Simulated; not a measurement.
Reactions of CH7BO2Si, SMILES `C[SiH](O)BO`.

Computed with an electronic-structure code on PBE0-D4/def2-TZVP structures; ΔE is electronic, products minus reactants. CCSD(T)/CBS is the MP2 limit (def2-TZVPP, def2-QZVPP) plus CCSD(T) − MP2 in def2-TZVPP, frozen cores. This one scheme is used for every species. No spin–orbit coupling; open shells (•) take unrestricted orbitals. def2 core potentials past Kr. For Sn outer-core shells are correlated without core-valence functions, which leaves a few kJ/mol of doubt a bond. One conformer a species, not always the lowest.

Problem. Order these by ΔE at CCSD(T)/CBS, lowest first. (Best estimate.)
A. `C[SiH](O)BO` + H₂O → `C[SiH](O)O` + `BO`
B. `C[SiH](O)BO` + `CO[SiH3]` → `CO[SiH2]BO` + `C[SiH2]O`
C. `C[SiH](O)BO` + H–F → `OB[SiH](O)F` + CH₄
D. `C[SiH](O)BO` → `BO` + `C[Si]O`
E. `C[SiH](O)BO` → `[BH]O`• + `C[SiH]O`•
F. `C[SiH](O)BO` + silanol → `C[SiH](O)O[SiH3]` + `BO`
G. `C[SiH](O)BO` + `[OH][SnH3]` → `OB[O][SnH3]` + `C[SiH2]O`

Solution. G (-1.94 eV), F (-1.76 eV), C (-1.63 eV), A (-1.52 eV), B (-0.16 eV), D (+1.56 eV), E (+3.77 eV).

Largest T1 diagnostic: 0.016, for `[BH]O`•.

Wall times of runs on species here: PBE0-D4/def2-TZVP vibrational analysis (14 runs), 0.8 s to 2.6 min each. They ran on 2 to 4 threads of various AMD EPYC and Arm Neoverse processors (where recorded). Some shared hosts; development build.
